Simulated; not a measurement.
Problem. The mean radii <r> (bohr) of the occupied orbitals of an atom or ion are listed with their occupations. Calculated with a radial shooting solver on a logarithmic mesh with Libxc functionals: scalar-relativistic Kohn-Sham, exchange-only LDA, spin-polarised, spherical densities, point nucleus.

orbital  occ.      <r>
1s          2  0.01341
2s          2  0.05572
2p          6  0.05187
3s          2   0.1351

Name the element and its charge. Open shells, if any, are filled with parallel spins first.

Solution. Z = 93, neptunium, charge +81: Np81+ in [Ne] 3s2. The 1s radius gives Z: for a bare nucleus <r> = (2 gamma + 1)/(2Z) with gamma = sqrt(1 - (Z/c)^2), 0.01327 bohr for Z = 93, and screening makes it slightly larger (0.01341 here). The occupations add up to 12, and the charge is Z minus that.

Time and hardware: the run behind this took 0.1 s (wall time) on one thread (processor not recorded).
